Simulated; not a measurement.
**Abstraction of H: C2H8Si2 + C3H3 → C2H7Si2 + C3H4**

Species: C2H8Si2 `[SiH3]/C=C/[SiH3]`, singlet; C3H3 (propargyl radical) `[CH]=C=C`, doublet; C2H7Si2 `[SiH2]/C=C/[SiH3]`, doublet; C3H4 (allene) `C=C=C`, singlet. A radical takes H: the energy is the difference in strength between the Si–H bond broken and the C–H bond made.

Shapes, held fixed at every level: PBE0-D4/def2-TZVP. Flexible molecules stand in one conformer, not always the lowest. Programs: an electronic-structure code. The zero-point and thermal change to 298 K, harmonic and unscaled (PBE0-D4/def2-TZVP), is +10.3 kJ/mol.

Question: Estimate ΔH(298 K) of this reaction.

Answer: B2PLYP/def2-TZVPP gives ΔH(298 K) = -3.8 kJ/mol; the levels span -35.1 to +21.3. That is about zero within the method's error. They disagree on the sign: 1 of 8 are positive. The median of the levels is -6.3. No measured value is set beside it here. Spin contamination: C3H3 (⟨S²⟩ up to 0.96), C2H7Si2 (⟨S²⟩ up to 0.91). Open shells run unrestricted unless RO is named. Core time is wall time times threads, on shared x86 and Arm servers, and rough.

```csv
level,kind,ΔH(298 K) (kJ/mol),core time (sum over the molecules)
HF/def2-SVP,Hartree–Fock,+21.3,–
SPW92/def2-TZVPP,LDA,-35.1,13 s
PBE-D4/def2-TZVPP,GGA,-25.4,24 s
PBE0-D4/def2-TZVPP,global hybrid,-17.8,33 s
r2SCAN0-D4/def2-TZVPP,global hybrid,-7.2,56 s
wB97M-V/def2-TZVPP,range-separated hybrid,-5.3,1.9 min
wB97X-V/def2-TZVPP,range-separated hybrid,-2.8,85 s
B2PLYP/def2-TZVPP,double hybrid,-3.8,51 s
```

Timing: 36 timed runs behind this (inputs of 6 to 12 atoms) took 0.4 s to 2 min of wall time each (median 3 s), on 2 to 4 threads of various AMD EPYC and Arm Neoverse processors, plus one NVIDIA H100 GPU for one of the runs. The hosts and some GPUs were shared, and the program was a development build.
